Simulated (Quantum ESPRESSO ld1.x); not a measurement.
Species: the americium ion Am+. Configuration: [Rn] 5f7.5 6d0.5 (fractional occupations, a model configuration). Calculated with ld1.x of Quantum ESPRESSO 7.5: Dirac Kohn-Sham, LDA (Slater exchange, Perdew-Zunger correlation), spin-unpolarised, spherical densities, point nucleus; open shells fill j = l - 1/2 first.

Normalised radial functions P(r) = r R(r) (large component), r in bohr:

```
   r/bohr * 6d3/2, o 5f7/2, + 6d5/2 (the largest magnitude, 0.879, reaches the edge; | marks zero, & curves that meet)
 0.003022                             &
 0.004162                             &
 0.005731                             &
 0.007829                             &
  0.01078                             &
  0.01485                             &
  0.02028                             &*
  0.02793                             o&
  0.03847                             o+*
  0.05256                             |o+*
  0.07238                             | o&
  0.09967                             |  & o
   0.1362                             |&       o
   0.1875                          *+ |            o
   0.2582                        &    |            o
   0.3528                           & |     o
   0.4858                      o      |   +*
   0.6691        o                    |      &
   0.9214  o                          | *+
    1.259    o                * +     |
    1.733           o * +             |
    2.387           &     o           |
    3.261             &        o      |
    4.491                 +*       o  |
    6.185                       +*   o|
     8.45                           & o
    11.64                             &
```

6d3/2: eigenvalue -6.028 eV, 3 radial nodes at r = 0.145, 0.387, 0.990 bohr, <r> = 3.15 bohr, 90 % of the charge inside 4.96 bohr. 5f7/2: eigenvalue -5.579 eV, 1 radial node at r = 0.413 bohr, <r> = 1.47 bohr, 90 % of the charge inside 2.50 bohr. 6d5/2 (empty): eigenvalue -5.560 eV, 3 radial nodes at r = 0.151, 0.399, 1.03 bohr, <r> = 3.35 bohr, 90 % of the charge inside 5.27 bohr.

Cost: the calculation behind this took 0.9 s of wall time on one thread (processor not recorded).
